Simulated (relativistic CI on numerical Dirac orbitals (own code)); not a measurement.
## Radial parameters of Og¹¹²⁺

Method of calculation: Dirac-Coulomb-Breit CI, separate exchange-only KLI orbitals for each configuration, QED by a radiative potential, unscaled Slater integrals (own radial code, finite nucleus).

Slater integrals F^k, G^k are unscaled and averaged over j, outside the closed core 1s2; ζ comes from projecting the Hamiltonian with its Breit term on Σ l·s of the shell.

- 2s2.2p2: F^2(2p,2p) = 2.4184e+06, ζ(2p) = 8.3109e+07 cm⁻¹; <r>(2p) = 0.03575, <r^2>(2p) = 0.001636 (bohr units).
- 2s.2p3: F^2(2p,2p) = 2.4183e+06, G^1(2s,2p) = 2.8662e+06, ζ(2p) = 8.3165e+07 cm⁻¹; <r>(2s) = 0.03528, <r^2>(2s) = 0.001548, <r>(2p) = 0.03575, <r^2>(2p) = 0.001637 (bohr units).
- 2p4: F^2(2p,2p) = 2.417e+06, ζ(2p) = 8.3223e+07 cm⁻¹; <r>(2p) = 0.03577, <r^2>(2p) = 0.001639 (bohr units).

Averages of the first 10 configurations, taken without configuration mixing, which lowers the lowest level and can move excited configurations by several eV; other configurations of the list can lie among them:

```json
{"Configuration": "2s2.2p2", "Parity": "even", "States": "15", "Average energy above the lowest level (eV)": "20451.0"}
{"Configuration": "2s.2p3", "Parity": "odd", "States": "40", "Average energy above the lowest level (eV)": "31171.2"}
{"Configuration": "2p4", "Parity": "even", "States": "15", "Average energy above the lowest level (eV)": "42021.3"}
{"Configuration": "2s2.2p.3s", "Parity": "odd", "States": "12", "Average energy above the lowest level (eV)": "46397.4"}
{"Configuration": "2s2.2p.3p", "Parity": "even", "States": "36", "Average energy above the lowest level (eV)": "49563.7"}
{"Configuration": "2s2.2p.3d", "Parity": "odd", "States": "60", "Average energy above the lowest level (eV)": "51706.1"}
{"Configuration": "2p3.3s", "Parity": "odd", "States": "40", "Average energy above the lowest level (eV)": "67914.1"}
{"Configuration": "2s.2p2.3s", "Parity": "even", "States": "60", "Average energy above the lowest level (eV)": "57090.6"}
{"Configuration": "2s2.2p.4s", "Parity": "odd", "States": "12", "Average energy above the lowest level (eV)": "58296.1"}
{"Configuration": "2p3.3p", "Parity": "even", "States": "120", "Average energy above the lowest level (eV)": "71044.9"}
```

Timing: the calculation behind this took 1.3 s of wall time on one thread (processor not recorded).
